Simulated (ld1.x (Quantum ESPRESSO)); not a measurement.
## PW91 PAW dataset for thallium (Tl), scalar-relativistic all-electron reference.

thallium, PAW, made with ld1.x (Quantum ESPRESSO) 7.5 (PW91, scalar-relativistic). Core [Kr] 4d10 4f14 5s2, reference 5p6 5d10 6s2 6p0 (charge +1). Waves: 6s (bound): rcut 1.85, rcutus 2.15 bohr; 6s channel at 0.85 Ry: rcut 1.85, rcutus 2.15 bohr; 5p (bound): rcut 1.35, rcutus 1.70 bohr; 6p (bound, empty): rcut 1.35, rcutus 1.70 bohr; 5d (bound): rcut 0.85, rcutus 1.20 bohr; 5d channel at 0.95 Ry: rcut 0.85, rcutus 1.20 bohr. Local part: all-electron potential smoothed inside 1.10 bohr (lloc = -1). Core correction: a·sin(br)/r model core, default radius (ld1.x builds one for every PAW set, though the input has nlcc=.false.). Augmentation charge: BESSEL, radius 0.80 bohr.

Calculated quality:

* Ghost test: ghost state, extra bound levels that the all-electron valence spectrum of the same l lacks: s at -777.6 eV (p not tested); a true bound ghost makes a file unfit for plane-wave use (spherical-Bessel basis up to 400 Ry, 20 bohr box)
* Configuration tests: test run stopped at test 1 of 7 (negative rho)
* Lowest eigenvalue of the overlap operator: -0.14 (p channel); it is negative, so in a basis up to 400 Ry S is not positive definite and the file is unfit for use

Note: ghost state, extra bound levels that the all-electron valence spectrum of the same l lacks: s at -777.6 eV (p not tested). A true bound ghost makes a file unfit for plane-wave use. Its overlap operator is not positive definite in a basis up to 400 Ry (lowest eigenvalue p -0.14), so the file is unfit for use: the generalised eigenproblem breaks down once the basis is large enough, and its test numbers describe a broken file.

Generation and tests took about 4.9 s on one core of a shared server CPU.
